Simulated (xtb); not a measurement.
xtb input (GFN1-xTB):

```bash
xtb mol.xyz --gfn 1 --opt tight --chrg 0 --uhf 0
```
mol.xyz:
```
6

N      0.12844904     1.02940642    -0.63494246
H     -0.20449131     0.91429197    -1.58578061
H     -0.39642999     1.78628645    -0.21088064
H      1.10152442     1.31131656    -0.67789342
F     -0.15013623    -1.20321022     0.74214542
H     -0.04852034    -0.38884796     0.23984315
```

Output:

```
           -------------------------------------------------
          |                Calculation Setup                |
           -------------------------------------------------

molecular fragmentation (1/2 indicates fragments):
111122
# atoms in fragment 1/2:     4     2
 fragment masses (1/2) :       17.03       20.01
CMA distance (Bohr)    :   5.015
constraining FC (au)   :  0.0500

           -------------------------------------------------
          |                 G F N 1 - x T B                 |
           -------------------------------------------------

        Reference                      10.1021/acs.jctc.7b00118
      * Hamiltonian:
        H0-scaling (s, p, d)           1.850000    2.250000    2.000000
        zeta-weighting                 0.000000
      * Dispersion:
        s8                             2.400000
        a1                             0.630000
        a2                             5.000000
        s9                             0.000000
      * Repulsion:
        kExp                           1.500000
        rExp                           1.000000
      * Coulomb:
        alpha                          2.000000
        third order                    atomic
        anisotropic                    false
      * Halogen bond correction:
        rad-scale                      1.300000
        damping                        0.440000

          ...................................................
          :                      SETUP                      :
          :.................................................:
          :  # basis functions                  16          :
          :  # atomic orbitals                  16          :
          :  # shells                           12          :
          :  # electrons                        16          :
          :  # halogen bonds                     0          :
          :  max. iterations                   250          :
          :  Hamiltonian                  GFN1-xTB          :
          :  restarted?                      false          :
          :  GBSA solvation                  false          :
          :  PC potential                    false          :
          :  electronic temp.          300.0000000     K    :
          :  accuracy                    1.0000000          :
          :  -> integral cutoff          0.2500000E+02      :
          :  -> integral neglect         0.1000000E-07      :
          :  -> SCF convergence          0.1000000E-05 Eh   :
          :  -> wf. convergence          0.2000000E-04 e    :
          :  Broyden damping             0.4000000          :
          :  net charge                          0          :
          :  unpaired electrons                  0          :
          ...................................................

 iter      E             dE          RMSdq      gap      omega  full diag
[...]
 molecular gradient             ...        0 min,  0.001 sec ( 48.468%)
 printout                       ...        0 min,  0.000 sec (  3.243%)

         :::::::::::::::::::::::::::::::::::::::::::::::::::::
         ::                     SUMMARY                     ::
         :::::::::::::::::::::::::::::::::::::::::::::::::::::
         :: total energy             -10.516820441550 Eh    ::
         :: gradient norm              0.000128816536 Eh/a0 ::
         :: HOMO-LUMO gap              7.108880301310 eV    ::
         ::.................................................::
         :: SCC energy               -10.582774543466 Eh    ::
         :: -> electrostatic           0.064383510621 Eh    ::
         :: repulsion energy           0.066647375359 Eh    ::
         :: dispersion energy         -0.000693273443 Eh    ::
         :: halogen bond corr.         0.000000000000 Eh    ::
         :: add. restraining           0.000000000000 Eh    ::
         :: total charge              -0.000000000000 e     ::
         :::::::::::::::::::::::::::::::::::::::::::::::::::::

           -------------------------------------------------
          |                Property Printout                |
           -------------------------------------------------

    * Orbital Energies and Occupations

         #    Occupation            Energy/Eh            Energy/eV
      -------------------------------------------------------------
         1        2.0000           -0.8068605             -21.9558
         2        2.0000           -0.7397359             -20.1292
         3        2.0000           -0.5982703             -16.2798
         4        2.0000           -0.5982703             -16.2798
         5        2.0000           -0.5385739             -14.6553
         6        2.0000           -0.4454878             -12.1223
         7        2.0000           -0.4454878             -12.1223
         8        2.0000           -0.4448338             -12.1045 (HOMO)
         9                         -0.1835872              -4.9957 (LUMO)
        10                         -0.0965726              -2.6279
        11                         -0.0965726              -2.6279
        12                         -0.0488008              -1.3279
        13                          0.2405937               6.5469
        14                          0.2405937               6.5469
        15                          0.3189122               8.6780
        16                          0.6841662              18.6171
      -------------------------------------------------------------
                  HL-Gap            0.2612465 Eh            7.1089 eV
             Fermi-level           -0.3142105 Eh           -8.5501 eV

  Mulliken/CM5 charges         n(s)   n(p)   n(d)
     1N    -0.48177 -1.10812   1.444  4.038  0.000
     2H     0.22605  0.41195   0.774  0.000  0.000
     3H     0.22605  0.41195   0.774  0.000  0.000
     4H     0.22605  0.41195   0.774  0.000  0.000
     5F    -0.54106 -0.59494   1.860  5.681  0.000
     6H     0.34470  0.46720   0.655  0.000  0.000

Wiberg/Mayer (AO) data.
largest (>0.10) Wiberg bond orders for each atom

 ---------------------------------------------------------------------------
     #   Z sym  total        # sym  WBO       # sym  WBO       # sym  WBO
 ---------------------------------------------------------------------------
     1   7 N    3.194 --     2 H    0.945     4 H    0.945     3 H    0.945
                             6 H    0.270
     2   1 H    0.949 --     1 N    0.945
     3   1 H    0.949 --     1 N    0.945
     4   1 H    0.949 --     1 N    0.945
     5   9 F    0.714 --     6 H    0.624
     6   1 H    0.892 --     5 F    0.624     1 N    0.270
 ---------------------------------------------------------------------------

Topologies differ in total number of bonds
Writing topology from bond orders to xtbtopo.mol
Note: The following floating-point exceptions are signalling: IEEE_DENORMAL
normal termination of xtb

 dipole moment from electron density (au)
     X       Y       Z
   0.2591   2.0761  -1.2805  total (Debye):    6.235

           -------------------------------------------------
          |                Geometry Summary                 |
           -------------------------------------------------

      molecular mass/u    :       37.0368694
   center of mass at/Å    :       -0.0099659      -0.0798677       0.0492628
  moments of inertia/u·Å² :        0.2759172E+01   0.5683381E+02   0.5683381E+02
rotational constants/cm⁻¹ :        0.6109670E+01   0.2966128E+00   0.2966128E+00

 * 3 selected distances

     #   Z          #   Z                                           value/Å
     1   7 N        2   1 H                                       1.0059782 (max)
     1   7 N        3   1 H                                       1.0059782
     1   7 N        4   1 H                                       1.0059782 (min)

 * 1 distinct bonds (by element types)

   Z      Z             #   av. dist./Å        max./Å        min./Å
   1 H    7 N           3     1.0059782     1.0059782     1.0059782

optimized geometry written to: xtbopt.xyz

           -------------------------------------------------
          | TOTAL ENERGY              -10.516820441550 Eh   |
          | GRADIENT NORM               0.000128816536 Eh/α |
          | HOMO-LUMO GAP               7.108880301310 eV   |
           -------------------------------------------------

------------------------------------------------------------------------
------------------------------------------------------------------------
 total:
 SCF:
 ANC optimizer:
```
